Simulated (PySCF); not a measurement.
fluoronium with 1 HF (F2H3), SMILES F.[FH2+] (of its parts, which are bonded in the computed structure), charge +1, multiplicity 1.

Geometry optimised at ωB97X-D3(BJ)/def2-TZVP.

All values below come from PySCF with B3LYP/def2-TZVPD.

The molecule is in vacuum.

| Item | Result |
|---|---|
| total energy | -201.23380 hartree |
| point group | C2h |
| highest occupied level | -20.56 eV |
| lowest empty level | -7.00 eV |
| orbital gap | 13.56 eV |
| dipole moment about the centre of nuclear charge | 0.00 D |
| mean static polarisability | 10.0 bohr³ (1.48 Å³) |
| polarisability, principal values | 7.6, 8.8, 13.5 bohr³ |
